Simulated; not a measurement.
Input (RI-MP2/cc-pVTZ):
A basis named .json is the Basis Set Exchange file of that set.

Input:
```yaml
crystal:
  periodic: [false, false, false]
  atoms:
    - {symbol: C, position_ang: [1.56348962, 0.97603541, 0.77472909]}
    - {symbol: C, position_ang: [0.59807497, 0.37896046, 0.28393512]}
    - {symbol: C, position_ang: [-0.53568589, -0.49210624, 0.08415472]}
    - {symbol: O, position_ang: [-1.11572118, -0.50652215, -0.97403390]}
    - {symbol: H, position_ang: [-0.82950277, -1.12516051, 0.93535760]}
basis:
  gaussian:
    orbitals: cc-pVTZ
    fitting: {mean_field: def2-universal-jkfit, correlation: cc-pVTZ-RIFIT.json}
magnetization: {spin_polarized: true, initial_magnetization: 1}
correlation: {method: mp2, electrons: outside_noble_gas}
```

Output:

```
Functional definition: HF
integrals: 0.06 GiB planned
320 factors; integrals over basis functions are off by at most 9.1e-1 eV
354 factors; integrals over basis functions are off by at most 6.5e-1 eV
mean field: 0.24 GiB planned
mean field evaluation 1: about -5136.7351 eV, gradient 2.2e1 eV
mean field evaluation 2: about -5138.7044 eV, gradient 1.5e1 eV
mean field evaluation 4: about -5140.2973 eV, gradient 3.4e0 eV
mean field evaluation 8: about -5140.8388 eV, gradient 8.5e-1 eV
mean field evaluation 16: about -5141.3218 eV, gradient 1.8e-5 eV
mean field evaluation 32: about -5138.3170 eV, gradient 5.5e0 eV
mean field evaluation 64: about -5139.5197 eV, gradient 9.7e0 eV
mean field evaluation 96: about -5140.6126 eV, gradient 3.7e0 eV
mean field evaluation 128: about -5140.8388 eV, gradient 9.0e-7 eV
mean field evaluation 160: about -5140.9620 eV, gradient 9.3e-1 eV
mean field -5141.32175992 eV, -188.9400897639 hartree, gradient 2.2e-6 eV, S^2 1.511353; 15 other end points of the search recorded, 0 dependent functions left out
4 core orbitals not correlated
reference -5141.32175992 eV, -188.9400897639 hartree; 10, 9 occupied and 120, 121 virtual orbitals, 354 factors
second order -15.94533156 eV of doubles, -0.00000000 eV of singles
Total energy: -5157.26709148 eV, -189.5260698907 hartree
```

The determinant is spin-contaminated: <S^2> is 1.51 against 0.75 for a pure state.
